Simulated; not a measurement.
Sg7+, 99 electrons, occupied as [Rn] 5f13. All-electron calculation, non-relativistic Kohn-Sham, TPSS, spin-polarised, spherical densities, point nucleus; open shells are filled with parallel spins first (spin-orbit coupling, left out, can overturn this in heavy ions); meta-GGA in the generalised Kohn-Sham scheme; relativity is left out, which matters for an element this heavy. Program: a radial shooting solver on a logarithmic mesh with Libxc functionals.

X-ray form factor f0, the Fourier transform of the density (f0(0) = 99):

| sin(theta)/lambda (1/angstrom) | f0 (electrons) |
|---|---|
| 0.05 | 98.319 |
| 0.1 | 96.351 |
| 0.15 | 93.298 |
| 0.2 | 89.449 |
| 0.25 | 85.120 |
| 0.3 | 80.601 |
| 0.4 | 71.840 |
| 0.5 | 64.155 |
| 0.6 | 57.693 |
| 0.8 | 47.678 |
| 1 | 40.482 |
| 1.25 | 34.110 |
| 1.5 | 29.226 |
| 2 | 21.236 |

The calculation behind this took 0.24 s of wall time on one thread (processor not recorded).
